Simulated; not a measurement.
All-electron atom: neutral einsteinium in [Rn] 5f(up 6.625, down 4.375) 7s2 (fractional occupations, a model configuration).

Calculated with a radial shooting solver on a logarithmic mesh with Libxc functionals: non-relativistic Kohn-Sham, PBE, spin-polarised, spherical densities, point nucleus; relativity is left out, which matters for an element this heavy.

Energy parts (Ry):
| part | energy |
|---|---|
| total | -61099.5130 |
| kinetic | 61088.0457 |
| electron-nucleus | -145001.1093 |
| Hartree | 23796.6981 |
| exchange-correlation | -983.1475 |

Orbitals (lengths in bohr, moments of r in powers of bohr; <r^-3> diverges for s and p1/2):
orbital   occ.  eigenvalue (Ry)   <1/r>  <r^-3>
1s up        1        -8598.216   98.44       -
1s down      1        -8598.216   98.44       -
2s up        1        -1513.333   23.42       -
2s down      1        -1513.331   23.42       -
2p up        3        -1467.863   23.47   35390
2p down      3        -1467.862   23.47   35390
3s up        1        -390.2406   9.282       -
3s down      1        -390.2087   9.283       -
3p up        3        -367.6278   9.252    8140
3p down      3        -367.5984   9.252    8140
3d up        5        -325.3738   9.212    1494
3d down      5        -325.3521   9.213    1494
4s up        1        -101.8483   4.267       -
4s down      1        -101.8366   4.267       -
4p up        3        -91.13024   4.196    2180
4p down      3        -91.11764   4.196    2180
4d up        5        -71.07051   4.056   371.2
4d down      5        -71.05530   4.056   371.2
4f up        7        -43.05130   3.846   99.65
4f down      7        -43.02703   3.846   99.64
5s up        1        -22.07935   2.025       -
5s down      1        -21.98069   2.027       -
5p up        3        -17.73430   1.936   551.1
5p down      3        -17.63250   1.938   552.4
5d up        5        -10.03096   1.738   79.75
5d down      5         -9.92382   1.740   79.94
6s up        1         -2.86418  0.8366       -
6s down      1         -2.80350  0.8307       -
6p up        3         -1.69290  0.7325   77.39
6p down      3         -1.64650  0.7256   75.38
5f up    6.625         -1.01048   1.262   11.94
5f down  4.375         -0.90983   1.255   11.84
7s up        1         -0.24606  0.2649       -
7s down      1         -0.24245  0.2627       -

The highest occupied level is 7s down at -3.299 eV. The density falls to 0.001 e/bohr^3 at r = 5.44 bohr. Spin moment in Bohr magnetons: 2.25. The electron density at the nucleus is 7.021e+05 e/bohr^3.

The calculation behind this took 0.24 s on one thread (processor not recorded).
